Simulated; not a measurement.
Ac+, configuration [Rn] 7s2 (the NIST ground configuration).

All-electron calculation, Dirac Kohn-Sham, LDA (Slater exchange, Perdew-Wang correlation), spin-unpolarised, spherical densities, point nucleus; speed of light set to 205.554 atomic units (1.5 times the physical value, a model run). Program: a radial shooting solver on a logarithmic mesh with Libxc functionals.

Energy parts (eV):
| part | energy |
|---|---|
| total | -666929.05 |
| kinetic | 714234.09 |
| electron-nucleus | -1625882.20 |
| Hartree | 256023.31 |
| exchange-correlation | -11304.25 |

Orbitals (lengths in bohr, moments of r in powers of bohr; <r^-3> diverges for s and p1/2; r(90%) holds 90 % of the orbital's charge):
\begin{tabular}{lrrrrrrr}
orbital & occ. & eigenvalue (eV) & <r> & r(90%) & <r^4> & <r^-3> & small-component weight \\ \hline
1s1/2 & 2 & -98701.98 & 0.01590 & 0.0287 & 3.108e-07 & - & 4.86e-02 \\
2s1/2 & 2 & -17474.49 & 0.06630 & 0.103 & 0.00004638 & - & 1.11e-02 \\
2p1/2 & 2 & -16869.21 & 0.05516 & 0.0905 & 0.00002801 & - & 1.11e-02 \\
2p3/2 & 4 & -15665.64 & 0.05923 & 0.0958 & 0.00003515 & 27780 & 1.05e-02 \\
3s1/2 & 2 & -4356.612 & 0.1682 & 0.246 & 0.001566 & - & 3.81e-03 \\
3p1/2 & 2 & -4069.509 & 0.1591 & 0.238 & 0.001352 & - & 3.79e-03 \\
3p3/2 & 4 & -3797.627 & 0.1664 & 0.248 & 0.001596 & 6471 & 3.60e-03 \\
3d3/2 & 4 & -3290.085 & 0.1441 & 0.223 & 0.001024 & 1163 & 3.56e-03 \\
3d5/2 & 6 & -3223.103 & 0.1464 & 0.226 & 0.001080 & 1047 & 3.50e-03 \\
4s1/2 & 2 & -1079.325 & 0.3639 & 0.520 & 0.03179 & - & 1.35e-03 \\
4p1/2 & 2 & -949.7290 & 0.3635 & 0.525 & 0.03287 & - & 1.31e-03 \\
4p3/2 & 4 & -880.6203 & 0.3782 & 0.546 & 0.03834 & 1652 & 1.23e-03 \\
4d3/2 & 4 & -652.4969 & 0.3764 & 0.557 & 0.04104 & 273.0 & 1.15e-03 \\
4d5/2 & 6 & -637.1373 & 0.3811 & 0.564 & 0.04307 & 243.0 & 1.12e-03 \\
4f5/2 & 6 & -329.2858 & 0.3735 & 0.581 & 0.04856 & 59.68 & 9.76e-04 \\
4f7/2 & 8 & -325.1885 & 0.3759 & 0.585 & 0.04976 & 58.05 & 9.66e-04 \\
5s1/2 & 2 & -236.5505 & 0.7659 & 1.08 & 0.6041 & - & 4.15e-04 \\
5p1/2 & 2 & -187.8529 & 0.8023 & 1.14 & 0.7482 & - & 3.77e-04 \\
5p3/2 & 4 & -172.1931 & 0.8350 & 1.19 & 0.8782 & 374.0 & 3.53e-04 \\
5d3/2 & 4 & -93.5531 & 0.9479 & 1.38 & 1.585 & 49.64 & 2.73e-04 \\
5d5/2 & 6 & -90.7919 & 0.9606 & 1.40 & 1.673 & 43.94 & 2.67e-04 \\
6s1/2 & 2 & -42.7782 & 1.708 & 2.42 & 15.17 & - & 9.69e-05 \\
6p1/2 & 2 & -29.2367 & 1.920 & 2.76 & 25.28 & - & 7.66e-05 \\
6p3/2 & 4 & -26.6741 & 2.011 & 2.89 & 30.53 & 60.63 & 7.00e-05 \\
7s1/2 & 2 & -8.9340 & 4.130 & 5.87 & 514.8 & - & 1.73e-05 \\
\end{tabular}

The highest occupied level is 7s1/2 at -8.934 eV. The density falls to 0.001 e/bohr^3 at r = 5.28 bohr.

Cost: the calculation behind this took 0.22 s (wall time) on one thread (processor not recorded).
